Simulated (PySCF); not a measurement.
The vertical singlet excitations below were computed for one of the candidates. Level of theory: TDDFT CAM-B3LYP/def2-SVPD, vertical, gas phase, core orbitals frozen in the response (PySCF 2.14.0, density-fitted response routines). Geometries: PBE0-D3(BJ)/def2-SVP, one conformer each. Atoms past krypton carry core potentials; spin–orbit coupling is left out.

| state | λ (nm) | f |
| --- | --- | --- |
| S1 | 273.2 | 0.0001 |
| S2 | 207.7 | 0.0031 |
| S3 | 203.4 | 0.341 |
| S4 | 194.6 | 0.028 |
| S5 | 166.9 | 0.0001 |
| S6 | 155.4 | 0.026 |

Orbital energies (eV): HOMO-3 -10.84, HOMO-2 -10.83, HOMO-1 -10.28, HOMO -10.14, LUMO -1.32, LUMO+1 1.31, LUMO+2 1.38.

Question: Which candidate is it?
A. `C=C=CC=O`
B. `[H][In]([H])([H])<-[O]1CCCC1`
C. `[H][In]([H])([H])<-[O](C)C`
D. `C=CC(=O)Cl`
E. `C=C1CCC1`

Answer: D. Its S1 lies at 4.54 eV; the nearest of the others has S1 at 3.78 eV. S1 is HOMO→LUMO (91%). Löwdin shares by element: HOMO oxygen 54%, chlorine 29%, carbon 14% or more; LUMO carbon 66%, oxygen 18% (atoms not listed hold the other 16%). At the same level the other candidates give, for their lowest levels:
- `[H][In]([H])([H])<-[O](C)C`: 210 nm (f 0.003); 206 nm (f 0.004); 177 nm (f 0.190); 174 nm (f 0.194); 163 nm (f 0.010); T1 5.46 eV; HOMO -8.75, LUMO 0.46 eV
- `C=C=CC=O`: 328 nm (f 0.000); 244 nm (f 0.000); 211 nm (f 0.287); 202 nm (f 0.000); 183 nm (f 0.222); T1 3.28 eV; HOMO -9.01, LUMO -0.78 eV
- `[H][In]([H])([H])<-[O]1CCCC1`: 209 nm (f 0.003); 204 nm (f 0.003); 178 nm (f 0.159); 174 nm (f 0.192); 165 nm (f 0.019); T1 5.49 eV; HOMO -8.68, LUMO 0.52 eV
- `C=C1CCC1`: 181 nm (f 0.239); 180 nm (f 0.126); 166 nm (f 0.001); 164 nm (f 0.005); 158 nm (f 0.000); T1 4.19 eV; HOMO -8.35, LUMO 1.28 eV

Shape of the structure used: `[CH2:1]=[CH:2][C:3](=[O:4])[Cl:5]`: C1–C2–C3–O4 2°.
Triplets come from the Tamm–Dancoff approximation.

Cost: 5 timed runs behind this (TDDFT CAM-B3LYP/def2-SVPD; inputs of 8 to 17 atoms) needed 7.6 to 66 s of wall time each (median 40 s), on one thread of various Arm Neoverse and Intel Xeon processors (where recorded). Some hosts were shared with other jobs, which can slow a run.
